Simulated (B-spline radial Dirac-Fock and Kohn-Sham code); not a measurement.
These are calculated numbers from a B-spline atomic structure program; the model is Dirac-Hartree-Slater photoionisation with all multipoles and Dirac-Fock thresholds. Kinetic energies are from the vacuum level. Open shells are spread statistically over j, without multiplet splitting. Without correlation, outer binding energies are uncertain by a few eV, most for open f shells.

Q: A free atom or ion in its tabulated ground configuration is ionised with 604 eV photons and gives these photoelectron lines. Identify it and assign the lines.

| kinetic energy (eV) | relative cross section |
| --- | --- |
| 261.0 | 26.5 |
| 328.6 | 34.8 |
| 335.6 | 70.6 |
| 452.0 | 68.0 |
| 453.0 | 100.0 |
| 518.7 | 4.5 |

A: Br⁵⁺, [Ar] 3d10 4s2. Binding energies are hν less the kinetic energy: 3s 343.0 eV, 3p1/2 275.4 eV, 3p3/2 268.4 eV, 3d3/2 152.0 eV, 3d5/2 151.0 eV, 4s 85.29 eV.

Q: A free atom or ion in its tabulated ground configuration is ionised with 538 eV photons and gives these photoelectron lines. Identify it and assign the lines.

```tsv
kinetic energy (eV)	relative cross section
24.24	14.9
112.4	17.0
221.1	56.9
351.0	33.8
367.2	61.6
449.9	4.0
478.4	2.6
496.0	9.4
511.9	75.0
514.1	100.0
```

A: No²⁺, [Rn] 5f14. Binding energies are hν less the kinetic energy: 5s 513.8 eV, 5p1/2 425.6 eV, 5p3/2 316.9 eV, 5d3/2 187.0 eV, 5d5/2 170.8 eV, 6s 88.08 eV, 6p1/2 59.55 eV, 6p3/2 41.97 eV, 5f5/2 26.14 eV, 5f7/2 23.88 eV.

Q: A free atom or ion in its tabulated ground configuration is ionised with Cu Kα (8047.8 eV) photons and gives these photoelectron lines. Identify it and assign the lines.

```
kinetic energy (eV)  relative cross section
             5615.5                   100.0
             7641.1                     7.7
             7680.7                    0.29
             7681.8                    0.56
```

A: P⁸⁺, [He] 2s2 2p3. Binding energies are hν less the kinetic energy: 1s 2432.3 eV, 2s 406.7 eV, 2p1/2 367.1 eV, 2p3/2 366.0 eV.

Run times: of two of the runs behind this, the shorter took 2 s of wall time and the longer 7.2 s, on one thread of Arm Neoverse V1 or Intel Xeon 6975P-C (Granite Rapids). The hosts were shared, so the times are rough.
